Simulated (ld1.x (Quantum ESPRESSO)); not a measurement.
**u(r) = r·R(r): atom against pseudo-atom (Fr)**

Columns: radius, all-electron u(r) and pseudo u(r) of the 6p shell (level -12.21 eV) of francium in the configuration [Xe] 4f14 5d10 6s2 6p6 7s1 7p0; PBE, scalar-relativistic, TM scheme, ld1.x (Quantum ESPRESSO) 7.5.

| r (bohr) | all-electron | pseudo |
| --- | --- | --- |
| 0.173 | -0.0394 | 0.0100 |
| 0.345 | 0.2011 | 0.0397 |
| 0.518 | -0.2258 | 0.0893 |
| 0.690 | -0.3879 | 0.1578 |
| 0.862 | -0.2343 | 0.2444 |
| 1.035 | 0.0459 | 0.3465 |
| 1.208 | 0.3185 | 0.4577 |
| 1.380 | 0.5284 | 0.5669 |
| 1.553 | 0.6680 | 0.6624 |
| 1.725 | 0.7447 | 0.7302 |
| 1.898 | 0.7725 | 0.7633 |
| 2.070 | 0.7648 | 0.7616 |
| 2.242 | 0.7333 | 0.7328 |
| 2.415 | 0.6866 | 0.6866 |
| 2.588 | 0.6317 | 0.6317 |
| 2.760 | 0.5738 | 0.5738 |
| 2.932 | 0.5159 | 0.5159 |
| 3.105 | 0.4599 | 0.4599 |
| 3.278 | 0.4073 | 0.4073 |
| 3.450 | 0.3591 | 0.3591 |
| 3.623 | 0.3151 | 0.3151 |
| 3.795 | 0.2758 | 0.2758 |
| 3.968 | 0.2405 | 0.2405 |
| 4.140 | 0.2094 | 0.2094 |
| 4.312 | 0.1820 | 0.1820 |
| 4.485 | 0.1578 | 0.1578 |

(1) How many radial nodes do the two functions have?

(2) At about which radius was the pseudo-wave matched?

(3) Is the pseudo-wave norm-conserving?

## Answers

(1) The all-electron 6p function has n − l − 1 = 4 (the table is too coarse to show those close to the nucleus); the pseudo-wave has 0, since the states of the same l below it are removed with the core.

(2) 2.55 bohr. The columns agree to 0.0005 from 2.24 bohr on; several derivatives are matched, so the curves merge somewhat inside the radius.

(3) Yes: the TM scheme keeps the norm inside the radius equal to the all-electron one, which fixes the energy derivative of the logarithmic derivative at the level.

Cost: the run behind this took 1.6 s of wall time on one thread (processor not recorded).
